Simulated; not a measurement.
Computed with an electronic-structure code on PBE0-D4/def2-TZVP structures; ΔE is electronic, products minus reactants. CBS: MP2 limit from def2 TZ/QZ plus the TZ coupled-cluster correction, frozen cores. This one scheme is used for every species. DFT in def2-TZVPP. B3LYP here is the variant with VWN-RPA as its local correlation; programs differ in this. For Br outer-core shells are correlated without core-valence functions, which leaves a few kJ/mol of doubt a bond. Scalar relativity is left out up to krypton. Each species was taken in one conformer, which may not be the lowest.

`C[SiH](O)Br` + NH₃ → `C[SiH](N)O` + HBr  (ligand exchange at the Si–Br bond)

Problem. Is it downhill or uphill in electronic energy at CCSD(T)/CBS, and by how much? (An estimate is asked.)

Solution. The calculation gave: Uphill: ΔE = +11.1 kcal/mol.

Problem. What do these levels give: BLYP-D4, r2SCAN-D4, r2SCAN0-D4, BHLYP-D4, ωB97X-V, BLYP, B3LYP, r2SCANh, HF/def2-SVP, HF/def2-TZVPP, MP2/def2-QZVPP, SCS-MP2/def2-QZVPP? (Estimate.)

Solution. The program gave: BLYP-D4 10.3, r2SCAN-D4 11.3, r2SCAN0-D4 11.3, BHLYP-D4 10.7, ωB97X-V 10.6, BLYP 10.1, B3LYP 10.1, r2SCANh 11.3, HF/def2-SVP 9.8, HF/def2-TZVPP 10.4, MP2/def2-QZVPP 11.7, SCS-MP2/def2-QZVPP 10.9 kcal/mol.

Largest T1 diagnostic among the species: 0.010.

At CCSD(T), def2-SVP lies −1.8 kcal/mol from the extrapolated value and def2-TZVPP −1.2 kcal/mol. Leaving LDA and LC-ωPBE aside and taking each functional with its dispersion term where it has one, the values, not all of them listed here, spread over 2.6 kcal/mol, from CAM-B3LYP-D4 to HSE06-D4. LDA lies −2.1 kcal/mol from PBE without D4.

Wall times of runs on species here (2 to 11 atoms): BLYP-D4/def2-TZVPP single point (4 runs), 0.44 to 2.5 s each; CCSD(T)/def2-SVP single point (4 runs), 0.45 to 4.6 s each; wB97X-V/def2-TZVPP single point (4 runs), 1.1 to 10 s each; PBE0-D4/def2-TZVP vibrational analysis (4 runs), 3.5 s to 2.5 min each. They ran on 2 to 4 threads of AMD EPYC 7R13 or AMD EPYC 9R45 (where recorded). Some hosts were shared, so the times are rough. The program was a development build.
